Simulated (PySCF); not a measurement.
CH₈GeN₂O (SMILES C[O][GeH]([NH2])[NH2]), singlet, geometry from GFN2-xTB.

Here is a job for PySCF.
```python
from pyscf import gto, scf, dft
from pyscf.prop import polarizability

mol = gto.Mole()
mol.atom = '''
    Ge    0.234222   -0.025314    0.369714
    N     1.677659   -1.029805    0.005944
    N     0.707983    1.730115    0.408705
    O    -0.905023   -0.478591   -0.928672
    C    -2.292222   -0.256095   -0.939698
    H    -0.380771   -0.353756    1.703155
    H     1.557617   -1.716626   -0.723561
    H     2.545710   -0.536671   -0.137867
    H     1.019978    2.125885   -0.467756
    H     0.053738    2.372771    0.830793
    H    -2.525304    0.769685   -1.240652
    H    -2.745479   -0.443429    0.037342
    H    -2.726583   -0.944688   -1.667297
'''
mol.basis = '6-31g'
mol.charge = 0
mol.spin = 0
mol.verbose = 4
mol.build()

mf = dft.RKS(mol)
mf.xc = 'camb3lyp'
mf.kernel()
alpha = mf.Polarizability().polarizability()[2, 2]
print('alpha_zz =', alpha)
```

### Question
What HOMO-LUMO gap does PySCF with CAMB3LYP/6-31G, polarisability give?

### Answer
10.55 eV

### Question
Estimate the nuclear repulsion energy that CAMB3LYP/6-31G, polarisability returns for this input.

### Answer
412.4061 Eh

### Question
What is the computed total energy (CAMB3LYP/6-31G, polarisability)?

### Answer
-2304.2791 Eh

### Question
Estimate the number of basis functions that CAMB3LYP/6-31G, polarisability returns for this input.

### Answer
79

### Question
What is the computed HOMO energy (CAMB3LYP/6-31G, polarisability)?

### Answer
-8.33 eV

### Question
Predict the polarisability along z from CAMB3LYP/6-31G, polarisability.

### Answer
43.2 bohr³

### Question
Roughly what does it cost on one core?

### Answer
around 90 core-seconds (rough).
